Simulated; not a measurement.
Reaction (formal hydrolysis of a C–O bond): `BO[C](=O)[GeH3]` + H₂O → `O=[C](O)[GeH3]` + `BO`

Program: an electronic-structure code. Geometries: PBE0-D4/def2-TZVP. ΔE: electronic, gas phase. CCSD(T)/CBS is the MP2 limit (def2-TZVPP, def2-QZVPP) plus CCSD(T) − MP2 in def2-TZVPP, frozen cores. This one scheme is used for every species. DFT in def2-TZVPP. For Ge outer-core shells are correlated without core-valence functions, which leaves a few kJ/mol of doubt a bond. Scalar relativity is left out up to krypton. Each species was taken in one conformer, which may not be the lowest.

```
        level  ΔE (kcal/mol)
       B97M-V          -10.2
      r2SCANh          -10.1
      LC-ωPBE          -10.2
HF/def2-QZVPP           -8.5
```

Task: What does CCSD(T)/CBS give? (Estimate.)

Result: Computed: -7.5 kcal/mol. The listed levels differ from it by -2.7, -2.6, -2.7, -1.0 kcal/mol.

Largest T1 diagnostic among the species: 0.015.

At CCSD(T), def2-SVP lies −4.2 kcal/mol from the extrapolated value and def2-TZVPP −0.7 kcal/mol. The D4 term adds +1.1 kcal/mol with B3LYP and +0.6 kcal/mol with PBE0; it sums over pairs of atoms, weighted by their polarisabilities, and B3LYP, whose exchange is more repulsive, gets the larger term.

B3LYP here is the variant with VWN-RPA as its local correlation; programs differ in this.

CCSD(T)/CBS has its own doubt, a few kJ/mol and more with outer-core shells, so smaller differences from it don't rank the levels.

Wall-clock times of runs on species here (3 to 10 atoms): PBE0-D4/def2-TZVPP single point (4 runs), 0.2 to 3.3 s each; B97M-V/def2-TZVPP single point (4 runs), 0.55 to 11 s each; MP2/def2-QZVPP single point (2 runs), 24 to 27 s each; PBE0-D4/def2-TZVP vibrational analysis (4 runs), 0.8 s to 2.5 min each. They ran on 2 to 4 threads of Arm Neoverse V1 (where recorded). Some hosts were shared with other jobs. The program was a development build.
